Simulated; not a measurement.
# Nudged elastic band run: BClH₄O₂

input.yaml

```yaml
crystal:
  periodic: [false, false, false]
  atoms:
    - { symbol: B, position_ang: [0.017354, -0.002185, 0.114171] }
    - { symbol: Cl, position_ang: [0.056225, -0.779776, 1.785586] }
    - { symbol: H, position_ang: [1.068762, 0.081705, -0.441415] }
    - { symbol: O, position_ang: [-1.112354, -0.244027, -0.649809] }
    - { symbol: H, position_ang: [-1.804803, -0.671757, -0.130245] }
    - { symbol: O, position_ang: [-0.210492, 1.748287, 0.586558] }
    - { symbol: H, position_ang: [-1.019194, 1.960307, 0.091476] }
    - { symbol: H, position_ang: [-0.441899, 1.776447, 1.530078] }
basis:
  gaussian: { orbitals: "6-31G*" }
hamiltonian:
  xc: pbe0
  dispersion: d4
neb:
  order_check: false
  images: 7
  f_tol: 0.2
  max_iterations: 60
  final_atoms:
    - { symbol: B, position_ang: [-0.55625581, 0.06137017, -0.30332696] }
    - { symbol: Cl, position_ang: [1.13304653, 1.22665178, 3.27368831] }
    - { symbol: H, position_ang: [0.27738239, -0.79319011, -0.2235297] }
    - { symbol: O, position_ang: [-1.49075926, 0.12290991, -1.28760079] }
    - { symbol: H, position_ang: [-1.40702204, -0.60095824, -1.9182571] }
    - { symbol: O, position_ang: [-0.5657853, 1.03384961, 0.65759602] }
    - { symbol: H, position_ang: [-1.27541278, 1.67743708, 0.51385678] }
    - { symbol: H, position_ang: [0.43840527, 1.14093081, 2.17397344] }
  initial_path:
    images:
      - { positions_ang: [[0.017354, -0.002185, 0.114171], [0.056225, -0.779776, 1.785586], [1.068762, 0.081705, -0.441415], [-1.112354, -0.244027, -0.649809], [-1.804803, -0.671757, -0.130245], [-0.210492, 1.748287, 0.586558], [-1.019194, 1.960307, 0.091476], [-0.441899, 1.776447, 1.530078]] }
      - { positions_ang: [[0.01270355, -0.00338229, 0.08763261], [0.03745362, -0.58137155, 1.89365181], [1.06005261, 0.05597266, -0.47572203], [-1.13842718, -0.18386264, -0.66404603], [-1.78738759, -0.71475824, -0.22129812], [-0.20932237, 1.71330805, 0.57252149], [-1.04941054, 1.95010677, 0.1451117], [-0.37206312, 1.63298825, 1.54854857]] }
      - { positions_ang: [[0.00805311, -0.00457959, 0.06109422], [0.01868225, -0.38296709, 2.00171761], [1.05134323, 0.03024033, -0.51002906], [-1.16450035, -0.12369828, -0.67828306], [-1.76997218, -0.75775949, -0.31235124], [-0.20815274, 1.67832909, 0.55848499], [-1.07962707, 1.93990653, 0.19874739], [-0.30222724, 1.4895295, 1.56701914]] }
      - { positions_ang: [[0.00340266, -0.00577688, 0.03455583], [-8.913e-05, -0.18456264, 2.10978342], [1.04263384, 0.00450799, -0.54433609], [-1.19057353, -0.06353393, -0.69252008], [-1.75255676, -0.80076073, -0.40340435], [-0.20698311, 1.64335014, 0.54444848], [-1.10984361, 1.9297063, 0.25238309], [-0.23239137, 1.34607075, 1.58548971]] }
      - { positions_ang: [[-0.00124778, -0.00697417, 0.00801744], [-0.01886051, 0.01384181, 2.21784922], [1.03392446, -0.02122435, -0.57864312], [-1.21664671, -0.00336957, -0.70675711], [-1.73514135, -0.84376198, -0.49445747], [-0.20581348, 1.60837119, 0.53041197], [-1.14006014, 1.91950606, 0.30601878], [-0.16255549, 1.202612, 1.60396028]] }
      - { positions_ang: [[-0.13999979, 0.01011191, -0.06981866], [0.26911625, 0.3170443, 2.48180899], [0.84478894, -0.21421579, -0.48986477], [-1.28517485, 0.0282003, -0.85196803], [-1.65311152, -0.78306104, -0.85040738], [-0.29580643, 1.46474079, 0.56220799], [-1.1738983, 1.85898882, 0.35797828], [-0.0123153, 1.18719171, 1.74646357]] }
      - { positions_ang: [[-0.2787518, 0.027198, -0.14765476], [0.55709301, 0.62024679, 2.74576877], [0.65565342, -0.40720723, -0.40108641], [-1.35370298, 0.05977017, -0.99717895], [-1.5710817, -0.72236011, -1.20635729], [-0.38579939, 1.3211104, 0.594004], [-1.20773646, 1.79847157, 0.40993778], [0.13792489, 1.17177141, 1.88896686]] }
      - { positions_ang: [[-0.4175038, 0.04428408, -0.22549086], [0.84506977, 0.92344929, 3.00972854], [0.46651791, -0.60019867, -0.31230806], [-1.42223112, 0.09134004, -1.14238987], [-1.48905187, -0.66165917, -1.5623072], [-0.47579234, 1.17748, 0.62580001], [-1.24157462, 1.73795432, 0.46189728], [0.28816508, 1.15635111, 2.03147015]] }
      - { positions_ang: [[-0.55625581, 0.06137017, -0.30332696], [1.13304653, 1.22665178, 3.27368831], [0.27738239, -0.79319011, -0.2235297], [-1.49075926, 0.12290991, -1.28760079], [-1.40702204, -0.60095824, -1.9182571], [-0.5657853, 1.03384961, 0.65759602], [-1.27541278, 1.67743708, 0.51385678], [0.43840527, 1.14093081, 2.17397344]] }
```

Launched with:

```bash
$ dft run input.yaml --threads 1 --pin off --max-ram 2048MiB --backend cpu --events-out ev --progress --plain --runs-dir out
```

Output, in part (warnings, iteration lines, the closing report on the highest movable image, with atoms numbered from 0):

```
NEB end point (image 0): max|allowed force component| = 1.496e-2 eV/Å (the criterion of neb.relax_end_points is 4.000e-2)
NEB end point (image 8): max|allowed force component| = 3.042e-2 eV/Å (the criterion of neb.relax_end_points is 4.000e-2)
NEB iter   1: max|band force component| = 1.010e1 eV/Å  barrier→ = 3.5572 eV  barrier← = 3.9898 eV  Δτ_max = 0.1977 Å  (220 SCF iters)
NEB iter   2: max|band force component| = 3.958e0 eV/Å  barrier→ = 1.3887 eV  barrier← = 1.8213 eV  Δτ_max = 0.1987 Å  (195 SCF iters)
NEB iter   3: max|band force component| = 1.952e0 eV/Å  barrier→ = 0.8287 eV  barrier← = 1.2613 eV  Δτ_max = 0.1964 Å  (207 SCF iters)
NEB iter   4: max|band force component| = 2.136e0 eV/Å  barrier→ = 0.6033 eV  barrier← = 1.0359 eV  Δτ_max = 0.1002 Å  (206 SCF iters)
NEB iter   5: max|band force component| = 1.059e0 eV/Å  barrier→ = 0.4031 eV  barrier← = 0.8357 eV  Δτ_max = 0.0922 Å  (198 SCF iters)
NEB iter   6: max|band force component| = 9.510e-1 eV/Å  barrier→ = 0.4191 eV  barrier← = 0.8517 eV  Δτ_max = 0.0871 Å  (197 SCF iters)
NEB iter   7: max|band force component| = 7.670e-1 eV/Å  barrier→ = 0.4152 eV  barrier← = 0.8478 eV  Δτ_max = 0.1000 Å  (196 SCF iters)
NEB iter   8: max|band force component| = 6.673e-1 eV/Å  barrier→ = 0.3569 eV  barrier← = 0.7895 eV  Δτ_max = 0.0996 Å  (195 SCF iters)
NEB iter   9: max|band force component| = 6.388e-1 eV/Å  barrier→ = 0.2685 eV  barrier← = 0.7011 eV  Δτ_max = 0.0996 Å  (197 SCF iters)
NEB iter  10: max|band force component| = 1.015e0 eV/Å  barrier→ = 0.2057 eV  barrier← = 0.6383 eV  CI = image 4  Δτ_max = 0.1000 Å  (197 SCF iters)
NEB iter  11: max|band force component| = 9.563e-1 eV/Å  barrier→ = 0.1706 eV  barrier← = 0.6032 eV  CI = image 4  Δτ_max = 0.2000 Å  (196 SCF iters)
NEB iter  12: max|band force component| = 1.347e0 eV/Å  barrier→ = 0.4480 eV  barrier← = 0.8806 eV  CI = image 4  Δτ_max = 0.1002 Å  (198 SCF iters)
NEB iter  13: max|band force component| = 8.077e-1 eV/Å  barrier→ = 0.5134 eV  barrier← = 0.9460 eV  CI = image 4  Δτ_max = 0.0999 Å  (192 SCF iters)
NEB iter  14: max|band force component| = 7.444e-1 eV/Å  barrier→ = 0.5495 eV  barrier← = 0.9821 eV  CI = image 4  Δτ_max = 0.1961 Å  (196 SCF iters)
NEB iter  15: max|band force component| = 5.019e-1 eV/Å  barrier→ = 0.5637 eV  barrier← = 0.9963 eV  CI = image 4  Δτ_max = 0.0549 Å  (201 SCF iters)
NEB iter  16: max|band force component| = 2.156e-1 eV/Å  barrier→ = 0.5471 eV  barrier← = 0.9797 eV  CI = image 4  Δτ_max = 0.1392 Å  (188 SCF iters)
NEB iter  17: max|band force component| = 1.794e-1 eV/Å  barrier→ = 0.5456 eV  barrier← = 0.9782 eV  CI = image 4  Δτ_max = 0.0000 Å  (346 SCF iters)
Total energy: -17349.84626136 eV, -637.5950899566 hartree
Atom 0 at    -0.194907     0.258032    -0.040486 Å, force    -0.033487     0.024616     0.065320 eV/Å
Atom 1 at     0.068462    -0.137122     2.336675 Å, force    -0.009092     0.024011    -0.042760 eV/Å
Atom 2 at     0.851292    -0.190169    -0.375062 Å, force     0.005247     0.004763    -0.009183 eV/Å
Atom 3 at    -1.423143    -0.097071    -0.476008 Å, force     0.055336    -0.042571    -0.024207 eV/Å
Atom 4 at    -1.427975    -0.975448    -0.874380 Å, force    -0.035644     0.004274     0.003941 eV/Å
Atom 5 at    -0.193419     1.679743     0.435984 Å, force     0.012967     0.015444    -0.043794 eV/Å
Atom 6 at    -1.109382     2.012183     0.395078 Å, force     0.002591     0.001994     0.018497 eV/Å
Atom 7 at    -0.017329     1.318853     1.484598 Å, force     0.002081    -0.032532     0.032186 eV/Å
Dipole moment:    -0.377432     0.316920    -0.792204 e Å
```

The forces met the threshold. The threshold of 0.2 eV/Å is loose, so the images may lie well off the minimum-energy path. The profile has 2 maxima (images 2, 4) with wells between them (image 3): this band takes more than one step, which may be the mechanism or a detour left from its start path. Another band between the same ends (7 images) ends at a top of the same energy, where a vibrational analysis finds 1 clearly imaginary mode. The orbitals stay closed-shell, which can raise the energy where a bond breaks towards radicals; this wasn't checked here.

Final band (atoms are numbered from 1 in the order of the input):

```json
{"image": "0", "path coordinate (Å)": "0.00", "energy (kcal/mol)": "0.0", "B1–Cl2 (Å)": "1.84", "O6–H8 (Å)": "0.97", "Cl2–H8 (Å)": "2.62"}
{"image": "1", "path coordinate (Å)": "0.78", "energy (kcal/mol)": "0.6", "B1–Cl2 (Å)": "1.86", "O6–H8 (Å)": "0.97", "Cl2–H8 (Å)": "2.69"}
{"image": "2", "path coordinate (Å)": "1.57", "energy (kcal/mol)": "2.0", "B1–Cl2 (Å)": "1.90", "O6–H8 (Å)": "0.97", "Cl2–H8 (Å)": "2.63"}
{"image": "3", "path coordinate (Å)": "2.34", "energy (kcal/mol)": "1.0", "B1–Cl2 (Å)": "1.90", "O6–H8 (Å)": "0.98", "Cl2–H8 (Å)": "2.30"}
{"image": "4", "path coordinate (Å)": "3.12", "energy (kcal/mol)": "12.6", "B1–Cl2 (Å)": "2.42", "O6–H8 (Å)": "1.12", "Cl2–H8 (Å)": "1.69"}
{"image": "5", "path coordinate (Å)": "3.98", "energy (kcal/mol)": "-6.9", "B1–Cl2 (Å)": "3.15", "O6–H8 (Å)": "1.82", "Cl2–H8 (Å)": "1.31"}
{"image": "6", "path coordinate (Å)": "4.84", "energy (kcal/mol)": "-9.1", "B1–Cl2 (Å)": "3.65", "O6–H8 (Å)": "1.86", "Cl2–H8 (Å)": "1.30"}
{"image": "7", "path coordinate (Å)": "5.70", "energy (kcal/mol)": "-9.8", "B1–Cl2 (Å)": "3.96", "O6–H8 (Å)": "1.82", "Cl2–H8 (Å)": "1.30"}
{"image": "8", "path coordinate (Å)": "6.56", "energy (kcal/mol)": "-10.0", "B1–Cl2 (Å)": "4.12", "O6–H8 (Å)": "1.82", "Cl2–H8 (Å)": "1.30"}
```

Run time: 5.6 min on 1 thread of Arm Neoverse V1, on a shared host, peak memory 0.14 GiB.
